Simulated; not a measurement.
`[BH2][GaH][O]CC` + `B[SiH2]O` → `BB[SiH2]O` + `CC[O][GaH2]`  (formal exchange of groups at a B–Ga bond)

Calculated with an electronic-structure code (gas phase, PBE0-D4/def2-TZVP geometries, no zero-point term in ΔE). CBS: MP2 limit from def2 TZ/QZ plus the TZ coupled-cluster correction, frozen cores. Functionals use def2-TZVPP. For Ga outer-core shells are correlated without core-valence functions, which leaves a few kJ/mol of doubt a bond. Scalar relativity is left out up to krypton. Each species was taken in one conformer, which may not be the lowest. Close contacts that the SMILES don't draw, and that count in the energies: H···B 1.34 Å in `BB[SiH2]O`.

```json
{"level": "PBE-D4", "ΔE (kJ/mol)": "-73.0"}
{"level": "r2SCAN", "ΔE (kJ/mol)": "-62.9"}
{"level": "PBE0", "ΔE (kJ/mol)": "-56.2"}
{"level": "CCSD/CBS(def2)", "ΔE (kJ/mol)": "-25.3"}
```

What does CCSD(T)/CBS give? (An estimate is asked.)

The calculation gave: -40.1 kJ/mol. The listed levels differ from it by -32.9, -22.8, -16.1, 14.8 kJ/mol.

Largest T1 diagnostic among the species: 0.014.

In def2-TZVPP, CCSD(T) changes the Hartree–Fock value by −85.3 kJ/mol (the triples alone add −14.9 kJ/mol) and MP2 changes it by −99.9 kJ/mol. From PBE to PBE0 (25 % exact exchange), in def2-TZVPP and without D4, ΔE moves by +13.4 kJ/mol. The D4 term adds −5.7 kJ/mol with B3LYP and −2.7 kJ/mol with PBE0; it sums over pairs of atoms, weighted by their polarisabilities, and B3LYP, whose exchange is more repulsive, gets the larger term.

B3LYP here is the variant with VWN-RPA as its local correlation; programs differ in this.

CCSD(T)/CBS has its own doubt, a few kJ/mol and more with outer-core shells, so smaller differences from it don't rank the levels.

Wall times of runs on species here (8 to 13 atoms): PBE-D4/def2-TZVPP single point (4 runs), 1.9 to 7.5 s each on 2 to 4 threads, plus one NVIDIA H100 GPU for one of the runs; PBE0-D4/def2-TZVP vibrational analysis (3 runs), 49 s to 2.6 min each on 2 to 4 threads. They ran on AMD EPYC 7R13 or Arm Neoverse V2 (where recorded). Some hosts and some GPUs were shared, and the program was a development build.
